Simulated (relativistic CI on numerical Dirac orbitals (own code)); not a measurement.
Method of calculation: Dirac-Coulomb-Breit CI, KLI orbitals optimised for each configuration, model QED (radiative potential, 1s self-energy scaled to tabulated hydrogen-like ionisation energies up to Z = 110 and extrapolated), unscaled Slater integrals (own radial code, finite nucleus).

The strongest absorption lines from the ground level of an ion, among the configurations computed and to levels below about 493 eV (vacuum wavelength in nm, gf): 3.2177 (4.8), 3.2184 (2.3), 3.2377 (2.9), 4.0408 (12), 4.0514 (24), 4.0638 (17), 5.0035 (1.8), 5.0068 (2.3).

(1) Which ion is it?
A. Lv XL
B. Nh XXXVII
C. Lv XXXVIII
D. Lv XLII

Answers

(1) A. Lv XL has 77 electrons and the ground level 5s2 5p6 5d9 2D_5/2; the strongest line goes to 5s2 5p6 5d8 5f 2F°_7/2. The pattern of lines fixes the number of electrons, and along that sequence the line energies rise steadily with the charge (about as its square where n changes within one kind of shell, about linearly where n is kept but much faster in heavy ions where fine structure, which grows about as Z⁴, sets the gap, and irregularly where shells cross), which fixes Z. Configurations outside the model, such as inner-shell arrays, can give stronger lines. At this charge energies of transitions that change n are usually good to better than 1 %, and those within a shell (Δn = 0) to a few per cent.

LS names give the leading component of a level, which can be under half, so a name can repeat, a term be missing and a line seem to break the LS rules.

The calculation behind this took 2.4 s of wall time on one thread of Arm Neoverse V2. The host was shared with other jobs, which can slow a run.
